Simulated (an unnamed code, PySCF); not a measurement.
This PySCF input computes a r2SCAN/def2-TZVPD energy:

```python
from pyscf import gto, scf, dft

mol = gto.M(
    atom='''
    N     0.01342490   -0.00536040   -0.32055228
    O     1.05220958    0.29165239    0.17971679
    O    -1.06395637   -0.28696204    0.10076646
    ''',
    basis='def2-tzvpd',
    charge=0,
    spin=1,
    verbose=4,
)

mf = dft.UKS(mol, xc='r2scan').density_fit(auxbasis='def2-universal-jkfit')
mf.grids.level = 4
mf.conv_tol = 1e-9
mf.max_cycle = 100
mf.max_memory = 1500
mf.kernel()
if not mf.converged:
    mf = mf.newton()
    mf.kernel(mf.make_rdm1())
for _ in range(2):
    mo, _, stable, _ = mf.stability(return_status=True)
    if stable:
        break
    mf.kernel(mf.make_rdm1(mo, mf.mo_occ))
mf.analyze()
```

Question: Write the same calculation for the unnamed code and say what it gives.

Answer: 
Unnamed-code input:
```yaml
crystal:
  periodic: [false, false, false]
  atoms:
    - {symbol: N, position_ang: [0.01342490, -0.00536040, -0.32055228]}
    - {symbol: O, position_ang: [1.05220958, 0.29165239, 0.17971679]}
    - {symbol: O, position_ang: [-1.06395637, -0.28696204, 0.10076646]}
basis:
  gaussian:
    orbitals: def2-TZVPD
hamiltonian:
  xc: {name: r2SCAN}
magnetization: {spin_polarized: true, initial_magnetization: 1}
output: {forces: true}
```
It gives -205.07954 Eh, and PySCF -205.07959 Eh, a difference of 0.04 mEh, from the treatment of integrals and grids.
